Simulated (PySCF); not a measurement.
Electron correlation in Es⁵⁴⁺ (einsteinium, charge +54)

[Kr] 4d9, 2D determinant. Computed with PySCF 2.14 in an even-tempered Gaussian basis (18 s from 7.4 bohr⁻², ratio 2.5; 14 p from 9.7 bohr⁻², ratio 2.5; 8 d from 9.7 bohr⁻², ratio 2.5; 4 f from 47 bohr⁻², ratio 2.7; 3 g from 71 bohr⁻², ratio 2.7), with scalar relativity by spin-free X2C-1e. Frozen: [Ar] 3d10; 17 electrons correlated; the 36 highest virtual orbitals of each spin left out.

MP2 pair energies summed by pair of shells (mhartree):

```json
{"pair": "4d-4d", "energy": "-164.06", "share (%)": "45.2"}
{"pair": "4p-4d", "energy": "-115.58", "share (%)": "31.9"}
{"pair": "4p-4p", "energy": "-32.36", "share (%)": "8.9"}
{"pair": "4s-4d", "energy": "-30.23", "share (%)": "8.3"}
{"pair": "4s-4p", "energy": "-17.42", "share (%)": "4.8"}
{"pair": "4s-4s", "energy": "-3.13", "share (%)": "0.9"}
```

Total MP2 correlation energy: -362.78 mhartree.

At this charge the one-electron X2C treatment keeps the bare 1/r₁₂, with no two-electron picture change or Breit term. The effect here is smaller than on the frozen 1s shell; and a scalar Hamiltonian misses the large spin-orbit splitting of the p shells, which matters for ns² → np² pairs.
